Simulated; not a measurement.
Reading a saddle point

A first-order saddle point of CH₆GeO₂, singlet, PBE0-D4/def2-TZVP, with one imaginary mode of 561i cm⁻¹:

Ge1  (-1.060, 1.182, -0.150)
O2  (0.551, 0.161, 0.474)
C3  (0.744, -1.226, 0.216)
O4  (0.119, 1.825, -1.173)
H5  (0.859, 0.807, -0.336)
H6  (-1.570, 1.924, 1.099)
H7  (-2.034, 0.076, -0.611)
H8  (0.390, -1.495, -0.783)
H9  (0.196, -1.798, 0.964)
H10  (1.807, -1.456, 0.300)
(Å)

Computed with an electronic-structure code (basis: def2-TZVPP and def2-QZVPP); correlated methods freeze the cores. Filled d shells of the heavier atoms are correlated. The def2 sets are not built for correlating such inner shells, so the correlated values are less sure here. Extrapolation: Hartree–Fock as exp(−7.88 √X), correlation as X^−2.97.

**Question.** Which contacts change along the imaginary mode, and what lies on either side? (Judge from chemistry; the calculation decides.)

**Answer.** The calculation gives: The step is CH₆GeO₂ ([CH3][O][GeH2][OH]) → GeH₂O ([O][GeH2]) + CH₄O ([CH3][OH]) (still joined by a long Ge–O bond), with the molecules in contact on both sides. Shortening one way: O2–H5; lengthening the same way: Ge1–O2, O4–H5.
```json
{"pair": "O2–H5", "one side (Å)": "3.15", "saddle (Å)": "1.08", "other side (Å)": "0.98"}
{"pair": "Ge1–O2", "one side (Å)": "1.77", "saddle (Å)": "2.01", "other side (Å)": "2.12"}
{"pair": "O4–H5", "one side (Å)": "0.96", "saddle (Å)": "1.51", "other side (Å)": "2.09"}
```

**Question.** Which side is lower, and how far does the saddle lie above each? (To be estimated.)

**Answer.** By the calculation: The side with Ge1–O2, O4–H5 short is lower by 182.8 kJ/mol; the saddle lies 192.3 kJ/mol above it and 9.4 kJ/mol above the other (CCSD(T) at an estimated basis limit (MP2 extrapolated from triple and quadruple zeta, plus CCSD(T) − MP2 in triple zeta); electronic energies).

No T1 diagnostic of these runs exceeds 0.017.

Labels in which every atom is bracketed show which atoms are joined, not bond orders.

For scale, one of the runs: CCSD(T)/def2-TZVPP, 225 basis functions, launched by `dft run in.yaml --threads 4 --pin off --events-out ev --progress --plain --max-ram 9574MiB`. Time: 3 min of wall clock on 4 CPU threads of an Intel Xeon; the host was shared. Peak host memory: 3.9 GiB.
